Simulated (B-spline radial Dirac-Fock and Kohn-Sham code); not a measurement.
Level of theory: Dirac-Fock energy differences between relaxed states, corrected for Breit and QED terms; a radial finite-basis atomic code. Free atoms and ions in their tabulated ground configurations, energies from the vacuum level.

Q: Order these levels by binding energy, lowest first.
A. Md⁴⁺ 2p1/2
B. Po⁴⁺ 2p1/2
C. Lu⁷⁺ 2s
D. Hg²⁺ 2p1/2
E. Ac⁵⁺ 2s
F. Rn⁶⁺ 2p3/2

A: C (10998.8 eV), D (14236.4 eV), F (14692.7 eV), B (16289.4 eV), E (19912.0 eV), A (27495.6 eV).

Values without a named source are computed, but for edge energies of neutral atoms, which are taken from tables.
